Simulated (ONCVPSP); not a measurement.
Cutoff test, potassium, ONCV

potassium (K), optimised norm-conserving Vanderbilt (ONCV), made with ONCVPSP 4.0.1 (PBE, scalar-relativistic). Core [Ne], reference 3s2 3p6 4s0.75 (charge +0.25). Waves: 3s+4s: rc 2.40 bohr, ncon 4, nbas 9, qcut 5.5 1/bohr, 2 projectors; 3p: rc 1.45 bohr, ncon 5, nbas 8, qcut 5 1/bohr, 2 projectors, debl 2.1 Ha; d scattering state at 0.03 Ha: rc 2.00 bohr, ncon 4, nbas 7, qcut 4.6 1/bohr, 1 projector. Local part: polynomial inside 1.30 bohr (lpopt 3, dvloc0 4 Ha). Core correction: none.

Q: For each optimised wave give the share of its norm inside rc, the residual kinetic energy above qcut (Ha) and the cutoffs (Ha) for errors of 10, 1, 0.1 and 0.01 mHa per electron.

A:

| wave | norm inside rc | residual KE | 10 mHa | 1 mHa | 0.1 mHa | 0.01 mHa |
| --- | --- | --- | --- | --- | --- | --- |
| 3s | 0.974 | 4.7e-08 | 3.3 | 4.7 | 8.7 | 11.3 |
| 4s | 0.058 | 9.0e-08 | 2.2 | 3.6 | 8.4 | 11.5 |
| 3p | 0.575 | 8.4e-04 | 8.4 | 12.1 | 73.3 | 91.9 |
| p projector 2 | 0.071 | 4.3e-04 | 8.2 | 11.3 | 22.9 | 69.4 |
| d projector 1 | 0.347 | 1.0e-02 | 10.8 | 35.6 | 43.6 | 58.8 |

The occupied waves need 12 Ha and 73 Ha for 1 and 0.1 mHa. The cutoffs count occupied waves only; projector 1 of the d channel, the hardest unoccupied one, needs 36 Ha at the loose tolerance.

Cost: the ONCVPSP run behind this took 3.4 s on one thread (processor not recorded).
